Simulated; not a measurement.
Program: an electronic-structure code.

input.yaml

```yaml
crystal:
  periodic: [false, false, false]
  atoms:
    - { symbol: Sn, position_ang: [-0.114856, 0.124111, -0.119795] }
    - { symbol: O, position_ang: [0.113085, -0.079423, 1.918644] }
    - { symbol: H, position_ang: [-0.748691, -0.173262, 2.370736] }
    - { symbol: H, position_ang: [1.503213, 0.318944, -0.64523] }
    - { symbol: H, position_ang: [-1.061759, 1.560764, -0.296149] }
    - { symbol: H, position_ang: [-0.936539, -1.262598, -0.72681] }
    - { symbol: Cl, position_ang: [1.566977, -2.594919, 1.658443] }
    - { symbol: H, position_ang: [0.919671, -1.438116, 1.984059] }
basis:
  gaussian: { orbitals: def2-SVP }
hamiltonian:
  xc: pbe
neb:
  order_check: false
  images: 0
  f_tol: 0.03
  max_iterations: 8
  max_displacement: 0.5
  optimiser: lbfgs
  final_atoms:
    - { symbol: Sn, position_ang: [0.38517604, -0.15391157, -0.3300227] }
    - { symbol: O, position_ang: [-0.6032044, -0.33654501, 2.4533461] }
    - { symbol: H, position_ang: [-1.17934207, -1.12416812, 2.4764458] }
    - { symbol: H, position_ang: [1.19025515, -0.19871094, -1.86701766] }
    - { symbol: H, position_ang: [0.30325554, 1.45264866, 0.26673596] }
    - { symbol: H, position_ang: [-1.0872262, -1.04097252, -0.43204341] }
    - { symbol: Cl, position_ang: [1.94034108, -1.41113129, 1.02688352] }
    - { symbol: H, position_ang: [0.29184585, -0.73170822, 2.5495704] }
  initial_path:
    images:
      - { positions_ang: [[-0.114856, 0.124111, -0.119795], [0.113085, -0.079423, 1.918644], [-0.748691, -0.173262, 2.370736], [1.503213, 0.318944, -0.64523], [-1.061759, 1.560764, -0.296149], [-0.936539, -1.262598, -0.72681], [1.566977, -2.594919, 1.658443], [0.919671, -1.438116, 1.984059]] }
      - { positions_ang: [[-0.09450938, 0.10133535, -0.09407909], [0.09541022, -0.06781282, 1.99856689], [-0.77470996, -0.20035409, 2.42984961], [1.52616361, 0.25927967, -0.63564918], [-1.01817008, 1.53593032, -0.34444308], [-0.91726909, -1.29062548, -0.69675493], [1.53714629, -2.50534164, 1.48885749], [0.8870394, -1.37691031, 1.99755029]] }
      - { positions_ang: [[-0.07416276, 0.0785597, -0.06836318], [0.07773543, -0.05620264, 2.07848978], [-0.80072892, -0.22744619, 2.48896322], [1.54911422, 0.19961534, -0.62606836], [-0.97458116, 1.51109664, -0.39273716], [-0.89799918, -1.31865296, -0.66669986], [1.50731559, -2.41576428, 1.31927198], [0.8544078, -1.31570461, 2.01104159]] }
      - { positions_ang: [[-0.05381615, 0.05578405, -0.04264727], [0.06006065, -0.04459245, 2.15841267], [-0.82674789, -0.25453828, 2.54807683], [1.57206483, 0.13995101, -0.61648754], [-0.93099225, 1.48626296, -0.44103124], [-0.87872928, -1.34668045, -0.63664479], [1.47748488, -2.32618692, 1.14968646], [0.8217762, -1.25449892, 2.02453288]] }
      - { positions_ang: [[-0.03346953, 0.0330084, -0.01693137], [0.04238587, -0.03298227, 2.23833556], [-0.85276685, -0.28163038, 2.60719044], [1.59501544, 0.08028669, -0.60690672], [-0.88740333, 1.46142928, -0.48932532], [-0.85945937, -1.37470793, -0.60658972], [1.44765417, -2.23660956, 0.98010095], [0.78914459, -1.19329323, 2.03802417]] }
      - { positions_ang: [[-0.01312291, 0.01023275, 0.00878454], [0.02471108, -0.02137209, 2.31825845], [-0.87878581, -0.30872247, 2.66630405], [1.61796605, 0.02062236, -0.5973259], [-0.84381441, 1.43659561, -0.5376194], [-0.84018946, -1.40273541, -0.57653465], [1.41782346, -2.14703221, 0.81051544], [0.75651299, -1.13208753, 2.05151546]] }
      - { positions_ang: [[0.06653688, -0.02259612, -0.0589769], [-0.10087201, -0.08440667, 2.34527598], [-0.93889706, -0.4718116, 2.6283324], [1.53242387, -0.0232443, -0.85126425], [-0.61440042, 1.43980622, -0.37674833], [-0.88959681, -1.33038283, -0.5476364], [1.52232699, -1.99985202, 0.85378905], [0.66357956, -1.05201167, 2.15112645]] }
      - { positions_ang: [[0.14619667, -0.05542498, -0.12673835], [-0.22645511, -0.14744126, 2.37229351], [-0.99900831, -0.63490073, 2.59036075], [1.44688169, -0.06711096, -1.1052026], [-0.38498643, 1.44301683, -0.21587726], [-0.93900416, -1.25803025, -0.51873815], [1.62683051, -1.85267184, 0.89706267], [0.57064614, -0.97193581, 2.25073744]] }
      - { positions_ang: [[0.22585646, -0.08825384, -0.1944998], [-0.35203821, -0.21047584, 2.39931104], [-1.05911956, -0.79798986, 2.5523891], [1.36133951, -0.11097762, -1.35914096], [-0.15557244, 1.44622744, -0.05500619], [-0.9884115, -1.18567768, -0.48983991], [1.73133403, -1.70549166, 0.94033629], [0.47771271, -0.89185994, 2.35034842]] }
      - { positions_ang: [[0.30551625, -0.1210827, -0.26226125], [-0.4776213, -0.27351042, 2.42632857], [-1.11923081, -0.96107899, 2.51441745], [1.27579733, -0.15484428, -1.61307931], [0.07384155, 1.44943805, 0.10586489], [-1.03781885, -1.1133251, -0.46094166], [1.83583756, -1.55831147, 0.9836099], [0.38477928, -0.81178408, 2.44995941]] }
      - { positions_ang: [[0.38517604, -0.15391157, -0.3300227], [-0.6032044, -0.33654501, 2.4533461], [-1.17934207, -1.12416812, 2.4764458], [1.19025515, -0.19871094, -1.86701766], [0.30325554, 1.45264866, 0.26673596], [-1.0872262, -1.04097252, -0.43204341], [1.94034108, -1.41113129, 1.02688352], [0.29184585, -0.73170822, 2.5495704]] }
```

Launched with:

```bash
$ dft run input.yaml --threads 1 --pin off --max-ram 2048MiB --backend cpu --events-out ev --progress --plain --runs-dir out
```

**Question.** What does the program answer?

**Answer.** The program refused the input.

```
Error: 2 input errors — fix all and re-run
  1. invalid value for `neb.images`: must be ≥ 1; got 0
  2. invalid value for `neb.initial_path`: its number of entries is 11 where neb.images is 0 — a listed band holds both endpoints and every movable image in path order, neb.images + 2 = 2 entries, and is never re-spaced: set neb.images to 9, or list 2 entries
```

Timing: the PBE/def2-SVP path search behind this (8 atoms in its input) lasted 0.04 s of wall time on one thread of AMD EPYC 7B13 (Zen 3). The host was shared, so the time is rough. The program was a development build.
